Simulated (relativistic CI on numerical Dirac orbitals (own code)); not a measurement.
Radial Dirac CI calculation of Mt III.

Command:

```sh
python run_levels.py task.json out
```

Input:

```
atom Mt  Z=109  charge=2  electrons=107
nucleus A=277  rms_radius_fm=6.0196
hamiltonian dirac-coulomb  breit=off  qed=on  c_scale=1
orbitals kli  potential=per-configuration
slater_scale 1
correlation none
mixing on
grid step=0.0125 r_max=107.9
scf mixing=0.4 start=green max_iterations=150 tolerance=2e-08 node_fill=0.05
configurations
  [Rn] 5f14 6d5 7s2
end
```

Output:

```
SCF 1: [Rn] 5f14 6d5 7s2
 iter      energy (Ha)   residual   last orbital (Ha)
    1    -43858.782747   3.24e+00     -1.85399
    2    -43917.658988   1.43e+00     -1.18730
    3    -43923.567646   5.22e-01     -1.04256
    4    -43924.232894   3.30e-01     -1.08821
    5    -43924.546099   4.46e-02     -1.12265
    6    -43924.568701   9.85e-03     -1.13570
    7    -43924.569542   2.53e-03     -1.13918
    8    -43924.570027   7.34e-04     -1.14025
    9    -43924.570294   3.53e-04     -1.14077
   10    -43924.570223   4.67e-06     -1.14070
   11    -43924.570222   7.93e-06     -1.14071
   12    -43924.570224   1.13e-07     -1.14071
   13    -43924.570224   5.42e-08     -1.14071
   14    -43924.570224   7.37e-09     -1.14071
orbital energies (Ha): 5f5/2 -2.9189  5f7/2 -2.7409  6s -5.0800  6p1/2 -3.8296  6p3/2 -2.5887  7s -1.1407  6d3/2 -1.1999  6d5/2 -1.1036
configuration averages (Ha): Dirac-Coulomb, Breit, QED
  6d5                         -43924.570224    0.000000   51.393913
levels: no., configuration, term, J, E (cm-1), weight
   1 6d5                    6S   5/2              0.0  0.63
   2 6d5                    2F   5/2          14338.2  0.26
   3 6d5                    4G   7/2          22802.0  0.52
   4 6d5                    4D   3/2          23600.6  0.43
   5 6d5                    4G   11/2         24480.7  0.58
   6 6d5                    4G   9/2          26530.0  0.65
   7 6d5                    4D   5/2          26535.3  0.33
   8 6d5                    4P   1/2          28528.6  0.60
   9 6d5                    4D   7/2          33329.3  0.32
  10 6d5                    2D   5/2          34889.0  0.37
  11 6d5                    4D   7/2          38397.0  0.31
  12 6d5                    2I   11/2         38566.8  0.62
  13 6d5                    2D   3/2          39717.6  0.50
  14 6d5                    4D   1/2          40539.5  0.71
lowest total energy -43873.397776 Ha
end: converged
```

Against the reference input this run has: Breit term off. The reference run ends at -43801.911631 Ha with Breit and QED terms.

With so few configurations and no correlation, terms lie too far apart (by 10 to 50 % or more near neutrality), their order can be wrong, and levels of other configurations are missing. Terms and fine structure of an open d or f shell near neutrality can be off by tens of per cent either way.

Run time about 0.17 s of CPU on one thread of Neoverse-V2 (shared host).
